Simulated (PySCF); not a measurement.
**Dipole response of Rn²⁺ (radon, charge +2)**

[Xe] 4f14 5d10 6s2 6p4, high-spin 3P determinant. Calculation: PySCF 2.14, in aug-cc-pVQZ-PP with one added diffuse shell each of s, p, d, f, g type with ECP60MDF (8s8p6d4f3g, 117 functions); scalar relativity through the core potential. Coupled (time-dependent) response in atomic units; α is the mean over directions.

| method | mean α (bohr³) | α xx, yy, zz | C₆ (like pair) | S(−4) |
| --- | --- | --- | --- | --- |
| PBE0 | 15.32 | 14.97, 16.01, 14.97 | 129.0 | 35.83 |

S(−4) is the Cauchy moment in α(ω) = α(0) + S(−4) ω² + …

Spin-orbit coupling is absent.

α(iu) at PBE0:

| u (hartree) | α(iu) (bohr³) |
| --- | --- |
| 0 | 15.32 |
| 0.0500 | 15.23 |
| 0.100 | 14.97 |
| 0.200 | 14.03 |
| 0.300 | 12.73 |
| 0.500 | 9.963 |
| 0.750 | 7.215 |
| 1.00 | 5.383 |
| 1.50 | 3.356 |
| 2.00 | 2.339 |
| 3.00 | 1.362 |
| 5.00 | 0.6364 |

A single London oscillator, α(iu) = α/(1 + u²/ω²), gives C₆ = (3/4) ω α². Matching the computed C₆ needs ω = 4 × 129.0 / (3 × 15.32²) = 0.733 hartree.

For an ion, C₆ is the dispersion term alone; charge-induced terms of lower order in 1/R come first.

The components differ because the open shell of this determinant is not spherical; for a pure term their mean is the scalar polarisability.

Energies and moments cover only the electrons outside the core potential. Spin-orbit coupling is strong in this species (close to jj coupling), so the high-spin LS determinant is a model state, not a physical level.
